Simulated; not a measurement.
Question: No IV, configuration [Rn] 5f13. Calculated with a radial shooting solver on a logarithmic mesh with Libxc functionals: Dirac Kohn-Sham, LDA (Slater exchange, Perdew-Wang correlation), spin-unpolarised, spherical densities, finite nucleus; open shells are shared between the two j in proportion to 2j + 1; Fermi nuclear charge, rms radius 5.9 fm (estimated from 0.836 A^(1/3) + 0.57 fm).

Spin-orbit splittings of the eigenvalues, e(l+1/2) - e(l-1/2), with zeta = 2 splitting/(2l+1) and mean radii in bohr:

shell  occ.  splitting (eV)  zeta (eV)  <r> j=l-1/2  <r> j=l+1/2
2p        6            6479       4319      0.03806      0.04975
3p        6            1532       1022       0.1169       0.1378
3d       10           290.0      116.0       0.1180       0.1240
4p        6           420.0      280.0       0.2666       0.3062
4d       10           73.68      29.47       0.2993       0.3105
4f       14           20.72      5.919       0.2921       0.2974
5p        6           111.4      74.27       0.5604       0.6433
5d       10           16.37      6.549       0.6994       0.7275
5f       13           2.474     0.7068       0.9940        1.026
6p        6               ?          ?        1.320        1.579
6d        0           1.238     0.4952        2.193        2.296
6f        0         0.06354    0.01815        4.834        4.889
7p        0           2.919      1.946        3.253        3.737

Estimate the 6p splitting.

Answer: 17.76 eV (zeta = 11.84 eV).

The calculation behind this took 0.21 s of wall time on one thread of Arm Neoverse V2. The host was shared, so the time is rough.
